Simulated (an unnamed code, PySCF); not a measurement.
The PySCF input:
```python
from pyscf import gto, scf, dft

mol = gto.M(
    atom='''
C    -1.444879   -0.187095   -0.023991
N    -0.227818   -0.422264   -0.760120
C     0.865417    0.001236   -0.199836
O     1.084768    0.587142    0.878772
H    -2.132934    0.436778   -0.616608
H    -1.958683   -1.141530    0.172275
H    -1.269454    0.314972    0.939967
H     1.754431   -0.236350   -0.862011
''',
    basis='cc-pvdz',
    charge=-1,
    spin=0,
    verbose=4,
)

mf = dft.RKS(mol)
mf.xc = 'camb3lyp'
mf.grids.atom_grid = (99, 590)
mf.grids.prune = None
mf.kernel()
```

Question: Give the equivalent unnamed-code input.

Answer: Several could match; the one computed here: 
Unnamed-code input:
```yaml
crystal:
  periodic: [false, false, false]
  atoms:
    - {symbol: C, position_ang: [-1.44487936, -0.18709527, -0.02399125]}
    - {symbol: N, position_ang: [-0.22781840, -0.42226441, -0.76011972]}
    - {symbol: C, position_ang: [0.86541682, 0.00123629, -0.19983620]}
    - {symbol: O, position_ang: [1.08476800, 0.58714188, 0.87877239]}
    - {symbol: H, position_ang: [-2.13293405, 0.43677800, -0.61660762]}
    - {symbol: H, position_ang: [-1.95868284, -1.14153000, 0.17227513]}
    - {symbol: H, position_ang: [-1.26945368, 0.31497233, 0.93996707]}
    - {symbol: H, position_ang: [1.75443052, -0.23635047, -0.86201101]}
basis:
  gaussian:
    orbitals: cc-pVDZ
hamiltonian:
  xc: cam_b3lyp
total_charge: -1
accuracy: high
```

Both were run: PySCF gave -208.504598 Eh and the unnamed code -208.504598 Eh, 0.000 mEh apart.
